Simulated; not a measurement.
Removal energies from the mendelevium ion Md12+, [Hg] 5f7 6p2, by Delta-SCF beside the eigenvalue of the level emptied. All-electron calculation, scalar-relativistic Kohn-Sham, BLYP, spin-polarised, spherical densities, finite nucleus; Fermi nuclear charge, rms radius of each element as measured or else 0.836 A^(1/3) + 0.57 fm. Program: a radial shooting solver on a logarithmic mesh with Libxc functionals. Open shells are filled with parallel spins first.

removed from	final configuration	Delta-SCF (eV)	-eigenvalue (eV)
6p	[Hg] 5f7 6p1	213.89	205.36
5f	[Hg] 5f6 6p2	222.44	210.40
6s	[Xe] 4f14 5d10 5f7 6s1 6p2	258.42	248.96
5d	[Xe] 4f14 5d9 5f7 6s2 6p2	363.01	349.89

Time and hardware: 5 timed runs behind this needed 0.23 to 0.25 s of wall time each (median 0.24 s), on one thread (processor not recorded).
